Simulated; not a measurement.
Cartesian coordinates (Å):
SMILES: CC(C)=[OH+]
```xyz
11

C     -1.1281    -0.5819    -0.0343
C      0.0051     0.3531    -0.0519
C      1.3865    -0.0767     0.1775
O     -0.1624     1.5994    -0.2661
H     -2.0307    -0.1749    -0.4886
H     -0.8495    -1.5271    -0.5035
H     -1.3358    -0.8156     1.0195
H      1.7405    -0.5211    -0.7647
H      2.0356     0.7570     0.4340
H      1.4258    -0.8727     0.9224
H     -1.0864     1.8599    -0.4478
```
Charge +1, spin multiplicity 1.

The numbers are results of frozen-core CCSD(T)/cc-pVTZ // B3LYP-D3(BJ)/def2-TZVP, not measurements.

The HF energy comes out as -192.36682 Ha and the MP2 correlation energy is -0.72753 Ha.

Estimate the CCSD correlation energy, the (T) correction, the total energy and the T1 diagnostic.


```json
{
  "CCSD correlation energy": "-0.76341 Ha",
  "(T) correction": "-0.02980 Ha",
  "CCSD(T) total energy": "-193.16003 Ha",
  "T1 diagnostic": "0.015"
}
```
